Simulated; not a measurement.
Consider the formal exchange of groups at a B–C bond: `CC(C)BN` + `NC[SiH3]` → `NBC(N)[SiH3]` + `CCC`.

Gas-phase electronic energies from the program, PBE0-D4/def2-TZVP geometries. CCSD(T)/CBS adds triple-zeta CCSD(T) − MP2 to the extrapolated MP2 energy (def2 sets, frozen cores). One conformer a species, not always the lowest.

| species | CCSD(T)/CBS(def2) energy (Eh) |
| --- | --- |
| `CC(C)BN` | -199.72955 |
| `NC[SiH3]` | -386.02732 |
| `NBC(N)[SiH3]` | -466.78184 |
| `CCC` | -118.98051 |

Problem. Work out ΔE.

Solution. ΔE = (-466.78184) + (-118.98051) − (-199.72955) − (-386.02732) = -0.00548 Eh = -3.4 kcal/mol.

Largest T1 diagnostic among the species: 0.012.

Wall-clock times of runs on species here: PBE0-D4/def2-TZVP vibrational analysis (3 runs), 81 s to 3.7 min each. They ran on 2 to 4 threads of Arm Neoverse V1 or Arm Neoverse V2 (where recorded). Some shared hosts; development build.
